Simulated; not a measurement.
Cartesian coordinates (Å):
```xyz
98

C      5.8209     4.0519     0.4578
C      4.9321     4.9428     1.3451
C      4.0433     5.8265     0.4510
C      3.1626     4.9374    -0.4404
C      4.0359     4.0336    -1.3423
C      3.1506     3.1454    -2.2257
C      2.2497     2.2454    -1.3648
C      1.3526     1.3447    -2.2262
C      0.4532     0.4464    -1.3643
C     -0.4451    -0.4546    -2.2250
C     -1.3452    -1.3521    -1.3625
C     -2.2458    -2.2522    -2.2220
C     -3.1457    -3.1489    -1.3595
C     -4.0486    -4.0455    -2.2252
C     -4.9403    -4.9361    -1.3425
C     -4.0495    -5.8229    -0.4535
C     -3.1601    -4.9372     0.4336
C     -4.0269    -4.0334     1.3421
C     -3.1365    -3.1471     2.2211
C     -2.2401    -2.2473     1.3559
C     -1.3431    -1.3463     2.2151
C     -0.4467    -0.4482     1.3515
C      0.4492     0.4529     2.2125
C      1.3474     1.3516     1.3513
C      2.2434     2.2520     2.2137
C      3.1436     3.1505     1.3543
C      4.0395     4.0500     2.2243
C      4.0287     2.2658     0.4315
C      4.9369     3.1654    -0.4341
C      3.1304     1.3672    -0.4370
C      2.2305     0.4692     0.4297
C      1.3345    -0.4324    -0.4371
C      0.4350    -1.3312     0.4288
C     -0.4633    -2.2318    -0.4373
C     -1.3612    -3.1306     0.4303
C     -2.2608    -4.0317    -0.4354
C      2.2609     4.0315     0.4256
C      1.3667     3.1287    -0.4425
C      0.4667     2.2306     0.4237
C     -0.4296     1.3292    -0.4422
C     -1.3282     0.4309     0.4254
C     -2.2261    -0.4698    -0.4387
C     -3.1236    -1.3672     0.4314
C     -4.0265    -2.2640    -0.4327
C     -4.9311    -3.1622     0.4385
C     -5.8224    -4.0452    -0.4485
H      6.4788     3.4180     1.0913
H      6.4864     4.6813    -0.1718
H      5.5699     5.5847     1.9896
H      3.4053     6.4857     1.0788
H      4.6742     6.4907    -0.1784
H      2.5164     5.5729    -1.0861
H      4.6800     4.6771    -1.9818
H      3.7825     2.5125    -2.8871
H      2.5173     3.7756    -2.8885
H      1.9869     0.7137    -2.8882
H      0.7222     1.9761    -2.8917
H      0.1883    -1.0877    -2.8863
H     -1.0759     0.1761    -2.8907
H     -1.6151    -2.8876    -2.8837
H     -2.8775    -1.6221    -2.8878
H     -3.4164    -4.6737    -2.8908
H     -4.6764    -3.4074    -2.8856
H     -5.5831    -5.5751    -1.9852
H     -3.4186    -6.4855    -1.0849
H     -4.6797    -6.4846     0.1800
H     -2.5122    -5.5767     1.0731
H     -4.6698    -4.6759     1.9838
H     -3.7624    -2.5133     2.8875
H     -2.4991    -3.7773     2.8803
H     -1.9761    -0.7139     2.8774
H     -0.7104    -1.9759     2.8801
H     -0.1852     1.0841     2.8745
H      1.0802    -0.1780     2.8780
H      1.6098     2.8843     2.8758
H      2.8743     1.6211     2.8794
H      3.4013     4.6752     2.8870
H      4.6664     3.4141     2.8877
H      4.6660     1.6196     1.0774
H      5.5777     2.5179    -1.0732
H      3.7751     0.7222    -1.0773
H      2.8734    -0.1727     1.0746
H      1.9809    -1.0747    -1.0781
H      1.0773    -1.9743     1.0733
H      0.1823    -2.8738    -1.0795
H     -0.7169    -3.7741     1.0727
H     -1.6154    -4.6710    -1.0804
H      1.6120     4.6706     1.0675
H      0.7240     3.7706    -1.0881
H     -0.1793     2.8745     1.0641
H     -1.0725     1.9707    -1.0871
H     -1.9718     1.0744     1.0679
H     -2.8709     0.1723    -1.0816
H     -3.7641    -0.7212     1.0752
H     -4.6665    -1.6187    -1.0771
H     -5.5650    -2.5132     1.0827
H     -6.4827    -3.4083    -1.0760
H     -6.4860    -4.6746     0.1835
```
Charge 0, multiplicity 1.

Q: Predict the HOMO–LUMO gap, LUMO, HOMO, dipole moment and total energy from PBE0-D3(BJ)/def2-SVP // PBE-D3(BJ)/def2-SVP.

A: 
| Quantity | Result |
|---|---|
| HOMO–LUMO gap | 7.91 eV |
| LUMO | 1.37 eV |
| HOMO | -6.53 eV |
| dipole moment | 0.000 e·Å |
| total energy | -1781.3316 Ha |
